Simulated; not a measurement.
The input (input.yaml):

```yaml
crystal:
  periodic: [false, false, false]
  atoms:
    - { symbol: B, position_ang: [0.0, 0.0, 0.0] }
    - { symbol: H, position_ang: [0.0, 0.0, 1.54] }
    - { symbol: Cl, position_ang: [1.6108, 0.0, -0.93] }
    - { symbol: F, position_ang: [-1.1431, 0.0, -0.66] }
    - { symbol: O, position_ang: [0.3597, -1.5824, 0.5392] }
    - { symbol: H, position_ang: [-0.2732, -2.2387, 0.1046] }
    - { symbol: H, position_ang: [0.1909, -0.8399, 1.537] }
basis:
  gaussian: { orbitals: "6-31G*" }
hamiltonian:
  xc: pbe
  dispersion: d4
relax:
  f_tol: 0.15
  max_steps: 25
  restrain:
    - { distance: [0, 4], at: 2.61, k: 30.0 }
    - { distance: [6, 1], at: 1.86, k: 30.0 }
    - { distance: [0, 1], at: 1.19, k: 30.0 }
    - { distance: [6, 4], at: 1.01, k: 30.0 }
```

Command:

```bash
$ dft run input.yaml --threads 1 --pin off --max-ram 2048MiB --backend cpu --events-out ev --progress --plain --runs-dir out
```

Hardware: 1 thread of Arm Neoverse V2, with other jobs on the host.

Q: Roughly how long does this run take, and how much memory?

A: 16 s, with a peak of 0.15 GiB, for 8 ionic steps.
